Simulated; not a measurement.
Values are calculated unless marked as measured or tabulated.
Species: the uranium ion U29+. Configuration: [Kr] 4d10 4f14 5s2 5p1.

Level of theory: non-relativistic Kohn-Sham, LB94 model potential, spin-polarised, spherical densities, point nucleus; open shells are filled with parallel spins first (spin-orbit coupling, left out, can overturn this in heavy ions); relativity is left out, which matters for an element this heavy (a radial shooting solver on a logarithmic mesh with Libxc functionals).

Energy parts (eV):
kinetic: 689525.20
electron-nucleus: -1583268.08
Hartree: 216037.69
(The LB94 potential has no energy functional, so no total or exchange-correlation energy is given.)

Orbitals (lengths in bohr, moments of r in powers of bohr; r(90%) holds 90 % of the orbital's charge):
orbital  occ.  eigenvalue (eV)  r(90%)
1s up       1        -101509.6  0.0292
1s down     1        -101509.6  0.0292
2s up       1        -18287.62   0.105
2s down     1        -18287.45   0.105
2p up       3        -17730.11  0.0933
2p down     3        -17729.82  0.0933
3s up       1        -5200.761   0.248
3s down     1        -5200.566   0.248
3p up       3        -4926.045   0.240
3p down     3        -4925.822   0.240
3d up       5        -4412.009   0.216
3d down     5        -4411.828   0.216
4s up       1        -1877.529   0.514
4s down     1        -1877.496   0.515
4p up       3        -1749.938   0.518
4p down     3        -1749.923   0.518
4d up       5        -1512.156   0.523
4d down     5        -1512.185   0.523
4f up       7        -1183.549   0.517
4f down     7        -1183.574   0.518
5s up       1        -933.1321   0.944
5s down     1        -933.1944   0.942
5p up       1        -877.7358   0.967
5p down     0        -877.6820   0.965

The highest occupied level is 5p up at -877.74 eV. For comparison, the ionisation energy in NIST's Atomic Spectra Database is 970 eV (theoretical). In exact Kohn-Sham theory the highest level is minus the ionisation energy; the functional's error, spin-orbit coupling or QED terms that a run lacks, the filling of open shells and the uncertainty of a tabulated value can all part the two. Spin moment in Bohr magnetons: 1. The spin density at the nucleus is -1.816 e/bohr^3 (1s -0.744, 2s 0.723, 3s 0.507, 4s 1.765, 5s -4.068). The electron density at the nucleus is 5.625e+05 e/bohr^3. The density falls to 0.001 e/bohr^3 at r = 1.45 bohr. Summed over all electrons, <r^2> = 6.553 bohr^2, which gives a Langevin (diamagnetic) susceptibility term of -5.19 x 10^-6 cm^3/mol.

Cost: the run behind this needed 0.2 s of wall time on one thread (processor not recorded).
